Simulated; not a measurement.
Reactions of C₃H₈ClInO (`CC[O][In]([CH3])[Cl]`).

Computed with an electronic-structure code on PBE0-D4/def2-TZVP structures; ΔE is electronic, products minus reactants. CCSD(T)/CBS adds triple-zeta CCSD(T) − MP2 to the extrapolated MP2 energy (def2 sets, frozen cores). This one scheme is used for every species, atoms too. Functionals use def2-TZVPP. No spin–orbit coupling; open shells (•) take unrestricted orbitals. Spin–orbit coupling would lower the free atoms: a little for C, Cl, O; strongly for In. Elements past krypton have def2 core potentials. For Br, In outer-core shells are correlated without core-valence functions, so the limit isn't a true one: a few kJ/mol of doubt a bond, and 10 to 20 or more in all where bonds break to atoms. Scalar relativity is left out up to krypton. Each species was taken in one conformer, which may not be the lowest.

```csv
reaction,CCSD/CBS(def2) (kJ/mol),B2PLYP (kJ/mol),CCSD(T)/CBS(def2) (kJ/mol)
`CC[O][In]([CH3])[Cl]` + H₂ → `[CH3][InH][Cl]` + ethanol,15,14,24
`CC[O][In]([CH3])[Cl]` → `C[O][In]([CH3])[Cl]` + `[CH2]` (triplet),440,440,452
`CC[O][In]([CH3])[Cl]` → `[CH3][In]([OH])[Cl]` + ethylene,68,63,70
`CC[O][In]([CH3])[Cl]` + HCl → `[CH3][In]([Cl])[Cl]` + ethanol,-85,-87,-80
`CC[O][In]([CH3])[Cl]` → 3 C• + Cl• + 8 H• + In• + O•,4991,4983,5066
`CC[O][In]([CH3])[Cl]` + H₂ → `C[O][In]([CH3])[Cl]` + CH₄,-55,-59,-51
`CC[O][In]([CH3])[Cl]` + `NC(O)(O)F` → `COC(N)(O)F` + `C[O][In]([CH3])[Cl]`,63,59,64
`CC[O][In]([CH3])[Cl]` + `CCC(=O)O` → `CCOC(=O)CC` + `[CH3][In]([OH])[Cl]`,-5,-6,-6
`CC[O][In]([CH3])[Cl]` + H–F → `[CH3][In]([F])[Cl]` + ethanol,-27,-35,-22
`CC[O][In]([CH3])[Cl]` + HBr → `[CH3][In]([Cl])[Br]` + ethanol,-105,-105,-100
```

Largest T1 diagnostic: 0.015, for In•.

Wall times of runs on species here (2 to 17 atoms): PBE0-D4/def2-TZVPP single point (19 runs), 0.05 to 13 s each on 2 to 4 threads, plus one NVIDIA H100 GPU for 2 of the runs; PBE0-D4/def2-TZVP vibrational analysis (15 runs), 0.15 s to 3.6 min each on 2 to 4 threads. They ran on various AMD EPYC and Arm Neoverse processors (where recorded). Some hosts and some GPUs were shared, and the program was a development build.
